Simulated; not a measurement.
Reactions of C₂H₄InN (`[CH3][InH][C]#N`).

Calculated with an electronic-structure code (gas phase, PBE0-D4/def2-TZVP geometries, no zero-point term in ΔE). CBS: MP2 limit from def2 TZ/QZ plus the TZ coupled-cluster correction, frozen cores. This one scheme is used for every species. Double bonds are as drawn, so ΔE can hold a change between cis and trans. DFT in def2-TZVPP. def2 core potentials past Kr. For Ga, In outer-core shells are correlated without core-valence functions, which leaves a few kJ/mol of doubt a bond. Scalar relativity is left out up to krypton. Each species was taken in one conformer, which may not be the lowest.

```json
{"reaction": "`[CH3][InH][C]#N` + `F/C=C/[SiH3]` → `[CH3][InH]/[CH]=C\\F` + `N#C[SiH3]`", "CCSD/CBS(def2) (kcal/mol)": "5.9", "ωB97X-V (kcal/mol)": "6.5", "CCSD(T)/CBS(def2) (kcal/mol)": "5.6"}
{"reaction": "`[CH3][InH][C]#N` + `B1C=N1` → `CC1=NB1` + `N#[C][InH2]`", "CCSD/CBS(def2) (kcal/mol)": "-0.4", "ωB97X-V (kcal/mol)": "-2.6", "CCSD(T)/CBS(def2) (kcal/mol)": "-0.1"}
{"reaction": "`[CH3][InH][C]#N` + `FC(F)(F)S` → `[CH3][InH][SH]` + `N#CC(F)(F)F`", "CCSD/CBS(def2) (kcal/mol)": "-10.3", "ωB97X-V (kcal/mol)": "-9.1", "CCSD(T)/CBS(def2) (kcal/mol)": "-10.3"}
{"reaction": "`[CH3][InH][C]#N` + `BOCC` → `BOCCC` + `N#[C][InH2]`", "CCSD/CBS(def2) (kcal/mol)": "7.7", "ωB97X-V (kcal/mol)": "6.2", "CCSD(T)/CBS(def2) (kcal/mol)": "8.1"}
{"reaction": "`[CH3][InH][C]#N` + CH₄ → `[CH3][InH][CH3]` + `C#N`", "CCSD/CBS(def2) (kcal/mol)": "20.3", "ωB97X-V (kcal/mol)": "21.2", "CCSD(T)/CBS(def2) (kcal/mol)": "20.1"}
{"reaction": "`[CH3][InH][C]#N` + CH₃OH → `COC#N` + `[CH3][InH2]`", "CCSD/CBS(def2) (kcal/mol)": "33.2", "ωB97X-V (kcal/mol)": "28.7", "CCSD(T)/CBS(def2) (kcal/mol)": "32.9"}
{"reaction": "`[CH3][InH][C]#N` + `[CH3][Ga]([CH3])[O][SiH3]` → `[CH3][InH][O][SiH3]` + `[CH3][Ga]([CH3])[C]#N`", "CCSD/CBS(def2) (kcal/mol)": "4.2", "ωB97X-V (kcal/mol)": "5.0", "CCSD(T)/CBS(def2) (kcal/mol)": "4.0"}
{"reaction": "`[CH3][InH][C]#N` + difluoromethane → `N#CC(F)F` + `[CH3][InH2]`", "CCSD/CBS(def2) (kcal/mol)": "27.0", "ωB97X-V (kcal/mol)": "24.6", "CCSD(T)/CBS(def2) (kcal/mol)": "26.9"}
{"reaction": "`[CH3][InH][C]#N` + `N[Si@H](F)O[Si@@H](N)O` → `[CH3][In]([F])[C]#N` + `N[SiH2]O[SiH](N)O`", "CCSD/CBS(def2) (kcal/mol)": "24.5", "ωB97X-V (kcal/mol)": "23.1", "CCSD(T)/CBS(def2) (kcal/mol)": "23.3"}
```

Largest T1 diagnostic: 0.015, for `[CH3][In]([F])[C]#N`.

Wall-clock times of runs on species here (3 to 14 atoms): PBE0-D4/def2-TZVPP single point (26 runs), 0.25 to 9 s each on 2 to 4 threads, plus one NVIDIA H100 GPU for 3 of the runs; wB97X-V/def2-TZVPP single point (26 runs), 0.75 to 14 s each on 2 to 4 threads, plus one NVIDIA H100 GPU for 3 of the runs; PBE0-D4/def2-TZVP relaxation (26 runs), 0.85 s to 2.5 min each on 2 to 4 threads, plus one NVIDIA H100 GPU for 5 of the runs; PBE0-D4/def2-TZVP vibrational analysis (23 runs), 1.7 s to 4.8 min each on 2 to 4 threads, plus one NVIDIA H100 GPU for 3 of the runs. They ran on various AMD EPYC, Arm Neoverse and Intel Xeon processors (where recorded). Some hosts and some GPUs were shared with other jobs. The program was a development build.
